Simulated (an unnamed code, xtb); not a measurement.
## Relative energy of two structures of C5H5GaO2

We compare X, a singlet given by its coordinates, with Y, a singlet given by its coordinates. Both are isolated molecules in the gas phase, relaxed with B3LYP/def2-SVP.

X (Å):

```csv
atom,x (Å),y (Å),z (Å)
C,1.3816,-2.2871,1.6142
C,0.9179,-1.2755,1.1278
C,0.3710,-0.0836,0.5543
C,-0.9319,-0.1172,-0.0027
C,1.1441,1.1044,0.5565
Ga,-0.9026,2.6943,-0.7863
O,-1.5535,0.8410,-0.5433
O,0.8091,2.2313,0.0931
H,1.7920,-3.1813,2.0440
H,-1.4676,-1.0830,0.0372
H,-1.7009,3.5956,0.2084
H,-0.6016,2.8793,-2.3077
H,2.1495,1.0455,1.0115
```

Close contacts (Å): C1–C2 1.21, C2–C3 1.43, C3–C4 1.42, C3–C5 1.42, C4–O7 1.26, C5–O8 1.26, Ga6–O7 1.98, Ga6–O8 1.98, C1–H9 1.07, C4–H10 1.11, C5–H13 1.11, Ga6–H11 1.56, Ga6–H12 1.56.

Y (Å):

```csv
atom,x (Å),y (Å),z (Å)
C,-0.3996,-2.3910,2.1866
C,-0.2694,-1.7372,1.1652
C,1.5721,1.5914,-0.0526
C,0.4659,2.4440,0.0630
C,-0.8559,2.0067,-0.0972
Ga,-0.0700,-0.7473,-0.4781
O,1.5530,0.3436,-0.2905
O,-1.2440,0.8220,-0.3418
H,-0.5140,-2.9648,3.0886
H,-0.1408,-1.3163,-1.9226
H,2.5783,2.0339,0.0660
H,0.6427,3.4999,0.2698
H,-1.6615,2.7591,-0.0117
```

Close contacts (Å): C1–C2 1.22, C2–Ga6 1.93, C3–C4 1.40, C3–O7 1.27, C4–C5 1.40, C5–O8 1.27, Ga6–O7 1.96, Ga6–O8 1.96, C1–H9 1.08, C3–H11 1.11, C4–H12 1.09, C5–H13 1.11, Ga6–H10 1.55.

Question: Estimate E(Y) − E(X) at the level CCSD(T)/def2-SVP + ΔMP2/def2-TZVPP.

Answer: Calculated at CCSD(T)/def2-SVP + ΔMP2/def2-TZVPP: E(Y) − E(X) = −57.9 kJ/mol, so structure Y lies lower.

Level by level:

```
                             level        geometry  E(Y) − E(X) (kJ/mol)  departure from the last row (kJ/mol)  job, with rough time for the two
                          GFN2-xTB        GFN2-xTB                   +35.7                                 +93.5                      optimisation
                         HF/STO-3G        GFN2-xTB                   −49.1                                  +8.8              single point, 0.56 s
                r2SCAN-D4/def2-SVP        GFN2-xTB                   −35.2                                 +22.7               single point, 4.5 s
                    B3LYP/def2-SVP  B3LYP/def2-SVP                   −35.9                                 +22.0                optimisation, 42 s
                       HF/def2-SVP  B3LYP/def2-SVP                   −47.3                                 +10.5           part of the CCSD(T) run
                      MP2/def2-SVP  B3LYP/def2-SVP                   −42.3                                 +15.6           part of the CCSD(T) run
                  CCSD(T)/def2-SVP  B3LYP/def2-SVP                   −42.1                                 +15.8                      single point
CCSD(T)/def2-SVP + ΔMP2/def2-TZVPP  B3LYP/def2-SVP                   −57.9                                                   single point, 2.1 min
```

GFN2-xTB puts the two in the other order. The largest departure from CCSD(T)/def2-SVP + ΔMP2/def2-TZVPP is that of GFN2-xTB, 93.5 kJ/mol. The last row adds to CCSD(T) the change of the MP2 difference between the two basis sets, here −15.8 kJ/mol, a large step that makes the value less sure.

With thermal terms from frequencies at re-optimised GFN2-xTB minima (ideal gas, soft modes damped towards free rotors, one conformer each, 298.15 K, 1 atm): on the last row, ΔE + ΔZPE = −49.2, ΔH = −48.4, ΔG = −52.9 kJ/mol.

The correlated steps freeze 16 core orbitals; the filled d shell of Ga is correlated, in a basis made for valence electrons. Run with the unnamed code, xtb 6.7.1; the last row on 4 threads of Arm Neoverse V2 on a shared host.
